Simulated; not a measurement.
Tb4+, 61 electrons, occupied as [Kr] 4d10 4f7 5s1 5p6 5f1 (not the ground configuration). All-electron calculation, scalar-relativistic Kohn-Sham, r2SCAN, spin-polarised, spherical densities, finite nucleus; open shells are filled with parallel spins first (spin-orbit coupling, left out, can overturn this in heavy ions); meta-GGA in the generalised Kohn-Sham scheme; Fermi nuclear charge, rms radius 5.06 fm. Program: a radial shooting solver on a logarithmic mesh with Libxc functionals.

Local quantities along the radius. ELF = 1/(1 + alpha^2) is the electron localisation function; alpha = (tau - tau_W)/tau_unif compares the Pauli kinetic energy density with that of the uniform gas (summed over spins). tau is taken from the large components.

```
   r/bohr * ELF (the largest magnitude, 0.999, reaches the edge; | marks zero)
0.0007735 |                                                      *
 0.001048 |                                                      *
 0.001421 |                                                      *
 0.001925 |                                                      *
 0.002609 |                                                      *
 0.003536 |                                                      *
 0.004793 |                                                      *
 0.006496 |                                                      *
 0.008733 |                                                     *
  0.01184 |                                                    *
  0.01604 |                                               *
  0.02174 |                               *
  0.02946 |                  *
  0.03993 |                      *
  0.05412 |                                     *
  0.07334 |                                       *
   0.0994 |                        *
   0.1347 |                    *
   0.1826 |                                     *
   0.2474 |                                   *
   0.3353 |            *
   0.4545 |                                *
   0.6159 |                                      *
   0.8347 |                     *
    1.122 |                    *
    1.521 |                                 *
    2.061 |            *
    2.794 |*
    3.786 |*
    5.131 *
    6.954 *
    9.425 *
```

On this mesh the ELF has minima near r = 0.029, 0.12, 0.34, 0.97 bohr, which separate the shells, and maxima near 0.063 (0.74), 0.21 (0.74), 0.53 (0.73), 1.5 (0.61).

Timing: the calculation behind this took 0.22 s of wall time on one thread (processor not recorded).
